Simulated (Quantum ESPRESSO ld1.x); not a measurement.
The berkelium ion Bk3+, configuration [Rn] 5f(up 4, down 4) (spins set by hand, not the high-spin state).

Calculated with ld1.x of Quantum ESPRESSO 7.5: scalar-relativistic Kohn-Sham, LDA (Slater exchange, Perdew-Wang correlation), spin-polarised, spherical densities, point nucleus.

Energy parts (eV):
part                      energy
total                  -872402.2
kinetic                1053434.1
electron-nucleus      -2231602.1
Hartree                 319474.9
exchange-correlation    -13709.1

Orbitals (lengths in bohr, moments of r in powers of bohr; r(90%) holds 90 % of the orbital's charge):
orbital  occ.  eigenvalue (eV)  r(90%)
1s          2          -132305  0.0234
2s          2         -25275.8  0.0827
2p          6         -20564.2  0.0819
3s          2         -6509.97   0.201
3p          6         -5219.90   0.213
3d         10         -4197.54   0.200
4s          2         -1729.72   0.420
4p          6         -1309.66   0.460
4d         10         -920.963   0.487
4f         14         -520.143   0.495
5s          2         -415.567   0.846
5p          6         -281.898   0.965
5d         10         -150.809    1.14
5f          8         -32.0551    1.85
6s          2         -82.8115    1.86
6p          6         -50.8510    2.33

The highest occupied level is 5f at -32.055 eV. Summed over all electrons, <r^2> = 49.76 bohr^2, which gives a Langevin (diamagnetic) susceptibility term of -39.4 x 10^-6 cm^3/mol.

Timing: the run behind this needed 0.97 s of wall time on one thread of Intel Xeon at 2.6 GHz. The host was shared with other jobs.
